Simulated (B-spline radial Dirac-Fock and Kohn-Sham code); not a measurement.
## The N7-O45O45 Auger spectrum of Ra⁴⁺

System: the Ra⁴⁺ ion, configuration [Xe] 4f14 5d10 6s2 6p4.

Calculated with a radial finite-basis atomic code, using multi-electron Dirac-Fock with separately optimised hole states, Breit and Lamb-shift corrections added in first order. The two-hole levels come from diagonalising the Coulomb interaction among the jj configurations; intensities are independent-particle Coulomb rates. Kinetic energies are from the vacuum level. Electron correlation is not included. Open outer shells are spectators and are not coupled to the holes.

```
kinetic energy (eV)  J  leading jj holes (weight)  leading LS term (weight)
              64.96  0                O4O4 (0.93)                ¹S0 (0.66)
              70.00  2                O4O4 (0.96)                ³F2 (0.48)
              73.72  4                O4O5 (0.97)                ¹G4 (0.92)
              74.21  1                O4O5 (1.00)                ³P1 (1.00)
              75.09  2                O4O5 (0.95)                ³P2 (0.51)
              76.79  3                O4O5 (1.00)                ³F3 (1.00)
              77.11  0                O5O5 (0.93)                ³P0 (0.66)
              80.39  2                O5O5 (0.99)                ¹D2 (0.49)
              82.12  4                O5O5 (0.97)                ³F4 (0.92)
```

The intensity is shared as follows: 73.72 eV 30.9 %, 80.39 eV 17.5 %, 82.12 eV 14.3 %, 77.11 eV 9.1 %, 75.09 eV 7.7 %, 64.96 eV 6.9 %, 74.21 eV 5.8 %, 76.79 eV 5.7 %, 70.00 eV 2.2 %.

The strongest line, by its leading LS label ¹G4, lies at 73.72 eV. The mean weight of the leading component is 0.97 in jj and 0.74 in LS coupling, so jj labels describe these levels better.

Run: 79 s of CPU time on 1 thread of Intel(R) Xeon(R) Platinum 8375C CPU @ 2.90GHz (shared host), peak memory 0.65 GiB.
